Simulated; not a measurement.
Q: Np XX, 74 electrons, occupied as [Xe] 4f14 5d6 (the NIST ground configuration). All-electron calculation, Dirac Kohn-Sham, relativistic LDA (MacDonald-Vosko exchange, VWN5 correlation), spin-unpolarised, spherical densities, finite nucleus; open shells fill j = l - 1/2 first; Fermi nuclear charge, rms radius 5.7436 fm. Program: a radial shooting solver on a logarithmic mesh with Libxc functionals. Some entries of the table are withheld. Estimate them.

| orbital | occ. | eigenvalue (hartree) | r(max) (bohr) | <1/r> (bohr^-1) |
|---|---|---|---|---|
| 1s1/2 | 2 | -4343.738 | (1) | 124.1 |
| 2s1/2 | 2 | -827.3535 | 0.04802 | 31.47 |
| 2p1/2 | 2 | -799.7696 | 0.03416 | 31.43 |
| 2p3/2 | 4 | -653.7032 | 0.04318 | 23.00 |
| 3s1/2 | 2 | -220.5830 | 0.1354 | 11.46 |
| 3p1/2 | 2 | -207.8193 | (2) | 11.37 |
| 3p3/2 | 4 | -173.9967 | (3) | 9.137 |
| 3d3/2 | 4 | -153.5264 | (4) | 9.048 |
| 3d5/2 | 6 | -146.6524 | (5) | 8.599 |
| 4s1/2 | 2 | -67.09525 | 0.3008 | 4.930 |
| 4p1/2 | 2 | -61.27491 | 0.2963 | 4.826 |
| 4p3/2 | 4 | -52.34146 | 0.3308 | 4.053 |
| 4d3/2 | 4 | -42.98610 | 0.3178 | 3.883 |
| 4d5/2 | 6 | -41.33041 | 0.3277 | 3.725 |
| 4f5/2 | 6 | -28.97406 | 0.2768 | 3.475 |
| 4f7/2 | 8 | -28.53227 | 0.2810 | 3.416 |
| 5s1/2 | 2 | -25.39932 | 0.6157 | 2.264 |
| 5p1/2 | 2 | -23.03605 | 0.6300 | 2.169 |
| 5p3/2 | 4 | -20.66470 | 0.6955 | 1.899 |
| 5d3/2 | 4 | -17.04039 | 0.7348 | 1.735 |
| 5d5/2 | 2 | -16.63754 | 0.7540 | 1.683 |

A: 
(1) 1s1/2 r(max) (bohr): 0.008023
(2) 3p1/2 r(max) (bohr): 0.1252
(3) 3p3/2 r(max) (bohr): 0.1431
(4) 3d3/2 r(max) (bohr): 0.1098
(5) 3d5/2 r(max) (bohr): 0.1145

Cost: the run behind this took 0.14 s of wall time on one thread (processor not recorded).
